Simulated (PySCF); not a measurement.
Species: Ga(NCMe)Cl3, C2H3Cl3GaN.
Cartesian coordinates in Å at the PBE0-D3(BJ)/def2-SVP level; atoms count from 1:
```
atom  x, y, z in Å
Ga1    0.0605    0.0034   -2.3874
N2     0.0610   -0.0031   -0.3211
C3     0.0254   -0.0103    0.8284
C4    -0.0286   -0.0188    2.2711
H5    -1.0773   -0.0749    2.5970
H6     0.4253    0.9024    2.6630
H7     0.5190   -0.8907    2.6562
Cl8    2.1749    0.0227   -2.7994
Cl9   -1.0308    1.8236   -2.7488
Cl10  -1.0047   -1.8311   -2.7546
```

Computed at PBE0/pcSseg-1 (pcSseg-2 on Ga) (PySCF, non-relativistic), with Q(69Ga) = 0.171 b, Q(14N) = 0.02044 b, Q(35Cl) = −0.0817 b: Ga1, 69Ga (I = 3/2): χzz = 52.32 MHz, η = 0.017; N2, 14N (I = 1): χzz = -2.448 MHz, η = 0.004; Cl8, 35Cl (I = 3/2): χzz = -40.31 MHz, η = 0.072.

(1) Where would the pure quadrupole (NQR) lines of 69Ga at Ga1 fall for the rigid, isolated species?

(2) Find the zero-field quadrupole resonance frequencies of 14N at N2.

(3) Find the zero-field quadrupole resonance frequencies of 35Cl at Cl8.

(4) Apply the simplest Townes–Dailey estimate (no s hybridisation, no π bonding), ionic character = 1 − χzz/χ0, where χ0 is the coupling for one missing p electron along the bond: −109.74 MHz for 35Cl.

Answers

(1) From ν = (|χ|/2)√(1 + η²/3): ν = 26.16 MHz (gallium bonded to 3 Cl and N).

(2) From ν± = (3/4)|χ|(1 ± η/3) and ν0 = |χ|η/2: ν+ 1.839 MHz, ν− 1.834 MHz, ν0 0.005 MHz (nitrogen bonded to C and Ga).

(3) From ν = (|χ|/2)√(1 + η²/3): ν = 20.17 MHz (chlorine bonded to Ga). For 37Cl the ratio of quadrupole moments, 0.7881, gives 15.90 MHz.

(4) Cl8 on Ga1: 1 − (-40.31)/(-109.74) = 0.63. In this model a purely covalent bond gives χ0 and a free halide ion gives zero; s hybridisation or π bonding, where present, is counted here as ionic character.

In a crystal, neighbours and librations shift these lines. The calculation is non-relativistic, for gallium too. With so small a basis the couplings can be 20 % off.

The run behind these numbers computed NMR shieldings as well. Hardware: Arm Neoverse V1, one thread, shared host. Cost: 41 s wall (with the writing of density and orbital grids), 1.1 GiB resident at most.
